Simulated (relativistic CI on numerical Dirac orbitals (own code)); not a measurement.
## Radial parameters of Es28+

Calculated at this level of theory: Dirac-Coulomb-Breit CI, KLI orbitals optimised for each configuration, a model potential for QED, unscaled Slater integrals (own radial code, finite nucleus).

Slater integrals F^k, G^k are unscaled and averaged over j, outside the closed core [Kr] 4d10 4f14; ζ comes from projecting the Hamiltonian with its Breit term on Σ l·s of the shell.

- 5s2.5p6.5d3: F^2(5d,5d) = 157670, F^4(5d,5d) = 109220, ζ(5d) = 57912 cm⁻¹; <r>(5d) = 0.6612, <r^2>(5d) = 0.4912 (bohr units).
- 5s2.5p6.5d2.5f: F^2(5d,5d) = 157670, F^4(5d,5d) = 109210, ζ(5d) = 58101, F^2(5d,5f) = 148260, F^4(5d,5f) = 101490, G^1(5d,5f) = 183600, G^3(5d,5f) = 118110, G^5(5d,5f) = 86496, ζ(5f) = 9478.8 cm⁻¹; <r>(5d) = 0.661, <r^2>(5d) = 0.491, <r>(5f) = 0.7164, <r^2>(5f) = 0.5815 (bohr units).
- 5s2.5p5.5d4: ζ(5p) = 566610, F^2(5d,5d) = 157760, F^4(5d,5d) = 109280, F^2(5p,5d) = 162960, G^1(5p,5d) = 201760, G^3(5p,5d) = 129080, ζ(5d) = 58142 cm⁻¹; <r>(5p) = 0.6042, <r^2>(5p) = 0.4089, <r>(5d) = 0.6607, <r^2>(5d) = 0.4905 (bohr units).

Question: Give the Racah parameters of the d shell in 5s2.5p6.5d3.

Answer: B = F²/49 − 5F⁴/441 = 1979 cm⁻¹ and C = 35F⁴/441 = 8668 cm⁻¹.

Averages of the first 10 configurations, taken without configuration mixing, which lowers the lowest level and can move excited configurations by several eV; other configurations of the list can lie among them:

```json
{"Configuration": "5s2.5p6.5d3", "Parity": "even", "States": "120", "Average energy above the lowest level (eV)": "34.4"}
{"Configuration": "5s2.5p6.5d2.5f", "Parity": "odd", "States": "630", "Average energy above the lowest level (eV)": "199.5"}
{"Configuration": "5s2.5p5.5d4", "Parity": "odd", "States": "1260", "Average energy above the lowest level (eV)": "207.6"}
{"Configuration": "5s2.5p6.5d2.6s", "Parity": "even", "States": "90", "Average energy above the lowest level (eV)": "214.2"}
{"Configuration": "5s2.5p6.5d2.5g", "Parity": "even", "States": "810", "Average energy above the lowest level (eV)": "346.1"}
{"Configuration": "5s.5p6.5d4", "Parity": "even", "States": "420", "Average energy above the lowest level (eV)": "366.1"}
{"Configuration": "5s2.5p6.5d2.6p", "Parity": "odd", "States": "270", "Average energy above the lowest level (eV)": "280.7"}
{"Configuration": "5s2.5p6.5d.5f.6s", "Parity": "odd", "States": "280", "Average energy above the lowest level (eV)": "380.6"}
{"Configuration": "5s.5p6.5d3.5f", "Parity": "odd", "States": "3360", "Average energy above the lowest level (eV)": "530.3"}
{"Configuration": "5s2.5p6.5d.6s.6p", "Parity": "odd", "States": "120", "Average energy above the lowest level (eV)": "462.0"}
```

Cost: the run behind this needed 2.9 s of wall time on one thread of Arm Neoverse V2. The host was shared with other jobs, which can slow a run.
